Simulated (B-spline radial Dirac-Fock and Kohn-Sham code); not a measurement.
# Magnetic form factor of the 6d shell of U

System: neutral uranium in the configuration [Rn] 5f4 6d1 7s1 (an excited configuration).

The computed values come from a radial B-spline solver: configuration-average Dirac-Fock orbitals. ⟨j_K⟩ is the integral of the 6d radial density with the spherical Bessel function j_K(4πsr), s = sin θ/λ.

| s (Å⁻¹) | ⟨j0⟩ | ⟨j2⟩ | ⟨j4⟩ |
| --- | --- | --- | --- |
| 0 | 1.0000 | 0.0000 | 0.0000 |
| 0.08 | 0.4324 | 0.1793 | 0.0300 |
| 0.1 | 0.2826 | 0.2009 | 0.0499 |
| 0.12 | 0.1700 | 0.2024 | 0.0685 |
| 0.15 | 0.0623 | 0.1805 | 0.0885 |
| 0.18 | 0.0066 | 0.1463 | 0.0973 |
| 0.22 | -0.0214 | 0.1000 | 0.0955 |
| 0.26 | -0.0237 | 0.0619 | 0.0847 |
| 0.32 | -0.0117 | 0.0239 | 0.0628 |
| 0.39 | 0.0024 | 0.0027 | 0.0386 |
| 0.47 | 0.0096 | -0.0037 | 0.0183 |
| 0.58 | 0.0086 | -0.0009 | 0.0036 |
| 0.7 | 0.0033 | 0.0036 | -0.0010 |
| 0.85 | -0.0007 | 0.0049 | 0.0002 |
| 1.04 | -0.0009 | 0.0027 | 0.0025 |
| 1.26 | 0.0007 | 0.0002 | 0.0028 |
| 1.54 | 0.0014 | -0.0003 | 0.0012 |

Radial moments of the shell: ⟨r²⟩ = 19.63, ⟨r⁴⟩ = 816.8, ⟨r⁶⟩ = 61310 in powers of bohr.
